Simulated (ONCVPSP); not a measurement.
Transferability test, ONCV potential for Es

Es (Z = 99), optimised norm-conserving Vanderbilt (ONCV), made with ONCVPSP 4.0.1 (LDA (Perdew-Wang 92), scalar-relativistic). Core [Xe] 4f14 5d10, reference 5f10 6s2 6p6 6d1 7s2. Waves: 6s+7s: rc 2.20 bohr, ncon 4, nbas 9, qcut 5.6 1/bohr, 3 projectors, debl 1.8 Ha; 6p: rc 1.75 bohr, ncon 4, nbas 8, qcut 4.1 1/bohr, 2 projectors, debl 0.4 Ha; 6d: rc 2.90 bohr, ncon 4, nbas 7, qcut 3.4 1/bohr, 2 projectors, debl 3.3 Ha; 5f: rc 1.25 bohr, ncon 4, nbas 8, qcut 12.7 1/bohr, 2 projectors, debl 0.5 Ha. Local part: polynomial inside 1.10 bohr (lpopt 5, dvloc0 6 Ha). Core correction: Teter function, fcfact 5.75, rcfact 1.

In the p channel the program set the typed energies aside and used -1.023, 0.250 Ha.

Energies are relative to the spin-unpolarised reference configuration 5f10 6s2 6p6 6d1 7s2; without spin polarisation the order of configurations can differ from experiment.

```json
{"valence configuration": "5f11 6s2 6p6 6d0 7s2", "charge": "0", "ΔE all-electron (eV)": "-5.627", "error AE − PS (meV)": "-81"}
{"valence configuration": "5f11 6s2 6p6 6d0 7s1", "charge": "+1", "ΔE all-electron (eV)": "1.303", "error AE − PS (meV)": "-79"}
{"valence configuration": "5f11 6s2 6p6 6d0 7s0", "charge": "+2", "ΔE all-electron (eV)": "14.043", "error AE − PS (meV)": "-75"}
{"valence configuration": "5f11 6s2 6p6 6d0 7s1.5", "charge": "+0.5", "ΔE all-electron (eV)": "-2.857", "error AE − PS (meV)": "-80"}
```

Levels in the configuration 5f11 6s2 6p6 6d0 7s0:

| level | all-electron (eV) | pseudo (eV) |
| --- | --- | --- |
| 5f | -19.286 | -19.283 |
| 6s | -73.162 | -72.920 |
| 6p | -39.375 | -39.355 |

Note: no bound ghost flagged; GHOST(+) flagged for s at 11.0 eV, p at 90.8 eV, d at 277.8 eV.

Timing: the ONCVPSP run behind this needed 8.7 s (wall time) on one thread (processor not recorded).
